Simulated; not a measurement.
A set of 12 reactions (substitution), with CCSD(T)/CBS values in kJ/mol:

```tsv
reaction	ΔE
`C#CCCl` + H–F → `FCCl` + `C#C`	56.7
`CC(=O)OC1CCCCC1` + `[SiH3][TeH]` → `CC(=O)[Te][SiH3]` + `OC1CCCCC1`	19.2
`CCCCC#N` + `C[SiH](N)O` → `CN[SiH](C)O` + `CCCC#N`	41.1
`COC(O)C=O` + `C#CCO` → `C#CCOC=O` + `COCO`	-40.6
`C#CC[SiH](F)Cl` + H₂Se → `C#CC[SeH]` + `F[SiH2]Cl`	61.8
`BC(=C)S` + CH₃SH → `BC(=C)SC` + H₂S	-6.6
`CCCF` + `N#CO` → `CCOC#N` + `CF`	38.2
`C[CH](C)[Mg][F]` + `CC(C)[O][Ti]([OH])([OH])[OH]` → `CC(C)[O][Ti]([OH])([OH])[O]C(C)C` + `[F][MgH]`	9.0
`NBCCN` + CH₃NH₂ → `CNCCN` + `BN`	53.3
`C=C=C(C)Cl` + H–F → `C=C=C(F)Cl` + CH₄	72.6
`FC[C@@H](F)[C@H](F)CF` + `[OH][AlH][OH]` → `[OH][AlH][O]CF` + `FCC(F)CF`	22.2
`C[SiH2]C=N` + `[OH][AlH2]` → `N=C[O][AlH2]` + `C[SiH3]`	13.0
```

Calculated with an electronic-structure code (gas phase, PBE0-D4/def2-TZVP geometries, no zero-point term in ΔE). CCSD(T)/CBS adds triple-zeta CCSD(T) − MP2 to the extrapolated MP2 energy (def2 sets, frozen cores). This one scheme is used for every species. DFT in def2-TZVPP. B3LYP here is the variant with VWN-RPA as its local correlation; programs differ in this. def2 core potentials past Kr. For Mg, Se, Te, Ti outer-core shells are correlated without core-valence functions, which leaves a few kJ/mol of doubt a bond. Scalar relativity is left out up to krypton. Each species was taken in one conformer, which may not be the lowest.

Give the mean, mean absolute and largest difference (level minus CCSD(T)/CBS, kJ/mol) for: PBE-D4, r2SCAN-D4, PBE0-D4, B3LYP-D4, ωB97X-V, ωB97M-V, B2PLYP, PBE0, B3LYP, MP2/def2-TZVPP, CCSD(T)/def2-TZVPP, SCS-MP2/def2-QZVPP, MP2/CBS(def2), CCSD/CBS(def2). (Estimate.)

The program gave:
```csv
level,mean,mean absolute,largest
PBE-D4,-5.9,6.4,-21.7
r2SCAN-D4,-5.7,6.6,-22.1
PBE0-D4,-3.0,4.4,-13.0
B3LYP-D4,-6.9,7.0,-18.8
ωB97X-V,-4.5,8.1,18.4
ωB97M-V,-2.2,5.5,-16.1
B2PLYP,-4.6,6.2,-15.4
PBE0,-2.8,5.8,-16.9
B3LYP,-6.6,9.4,-25.9
MP2/def2-TZVPP,0.6,2.9,8.2
CCSD(T)/def2-TZVPP,-1.9,3.3,8.0
SCS-MP2/def2-QZVPP,-1.0,2.2,-6.0
MP2/CBS(def2),2.5,4.9,12.0
CCSD/CBS(def2),0.8,1.3,5.3
```

The largest T1 diagnostic in the set is 0.021, for `CC(C)[O][Ti]([OH])([OH])[OH]` (customary mark 0.02).

CCSD(T)/CBS is a level of theory with its own doubt, and the functionals carry their triple-zeta basis error, so these figures describe this set and don't rank the functionals.

Wall times of runs on species here (2 to 27 atoms): PBE-D4/def2-TZVPP single point (47 runs), 0.2 to 16 s each on 2 to 10 threads, plus one NVIDIA H100 GPU for 6 of the runs; B97M-V/def2-TZVPP single point (39 runs), 0.45 to 14 s each on 2 to 10 threads, plus one NVIDIA H100 GPU for 5 of the runs; CCSD(T)/def2-QZVPP single point (16 runs), 0.75 to 31 s each on 2 to 4 threads, plus one NVIDIA H100 GPU for 4 of the runs; PBE0-D4/def2-TZVP vibrational analysis (35 runs), 1.2 s to 3.7 min each on 2 to 4 threads, plus one NVIDIA H100 GPU for one of the runs. They ran on various AMD EPYC, Arm Neoverse and Intel Xeon processors (where recorded). Some hosts and some GPUs were shared with other jobs. The program was a development build.
